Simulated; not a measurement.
Pa+, 90 electrons, occupied as [Rn] 5f2 6d1 7f1 (not the ground configuration).

Method: scalar-relativistic Kohn-Sham, r2SCAN, spin-polarised, spherical densities, finite nucleus; open shells are filled with parallel spins first (spin-orbit coupling, left out, can overturn this in heavy ions); meta-GGA in the generalised Kohn-Sham scheme; Fermi nuclear charge, rms radius 5.6995 fm; computed with a radial shooting solver on a logarithmic mesh with Libxc functionals.

Energy parts (eV):
| part | energy |
|---|---|
| total | -739966.46 |
| kinetic | 865359.79 |
| electron-nucleus | -1867845.00 |
| Hartree | 275110.53 |
| exchange-correlation | -12591.78 |

Orbitals (lengths in bohr, moments of r in powers of bohr; <r^-3> diverges for s and p1/2):
| orbital | occ. | eigenvalue (eV) | <r^-3> |
|---|---|---|---|
| 1s up | 1 | -113027.8 | - |
| 1s down | 1 | -113027.8 | - |
| 2s up | 1 | -21090.32 | - |
| 2s down | 1 | -21090.30 | - |
| 2p up | 3 | -17595.75 | 45370 |
| 2p down | 3 | -17595.74 | 45370 |
| 3s up | 1 | -5326.895 | - |
| 3s down | 1 | -5326.673 | - |
| 3p up | 3 | -4350.344 | 10980 |
| 3p down | 3 | -4350.113 | 10980 |
| 3d up | 5 | -3484.356 | 1229 |
| 3d down | 5 | -3484.174 | 1229 |
| 4s up | 1 | -1363.489 | - |
| 4s down | 1 | -1363.365 | - |
| 4p up | 3 | -1043.119 | 2867 |
| 4p down | 3 | -1043.032 | 2866 |
| 4d up | 5 | -713.3357 | 292.0 |
| 4d down | 5 | -713.2317 | 291.9 |
| 4f up | 7 | -362.6026 | 64.63 |
| 4f down | 7 | -362.3990 | 64.62 |
| 5s up | 1 | -309.5653 | - |
| 5s down | 1 | -308.8459 | - |
| 5p up | 3 | -211.6543 | 657.0 |
| 5p down | 3 | -210.6350 | 660.5 |
| 5d up | 5 | -105.9530 | 54.32 |
| 5d down | 5 | -104.5983 | 54.73 |
| 5f up | 2 | -13.0714 | 4.808 |
| 5f down | 0 | -11.2175 | 4.942 |
| 6s up | 1 | -57.8183 | - |
| 6s down | 1 | -56.3246 | - |
| 6p up | 3 | -34.1855 | 106.7 |
| 6p down | 3 | -32.6999 | 106.7 |
| 6d up | 1 | -12.0691 | 4.964 |
| 6d down | 0 | -10.0146 | 5.297 |
| 7f up | 1 | -1.7635 | 0.05747 |

The highest occupied level is 7f up at -1.764 eV. The configuration is held as typed, so some empty levels lie below it. The spin density at the nucleus is -15.25 e/bohr^3 (1s 0.09, 2s -0.80, 3s -5.05, 4s 7.18, 5s -24.72, 6s 8.04). Summed over all electrons, <r^2> = 318.5 bohr^2, which gives a Langevin (diamagnetic) susceptibility term of -252 x 10^-6 cm^3/mol. The density falls to 0.001 e/bohr^3 at r = 4.17 bohr. Spin moment in Bohr magnetons: 4.

The run behind this took 0.45 s of wall time on one thread (processor not recorded).
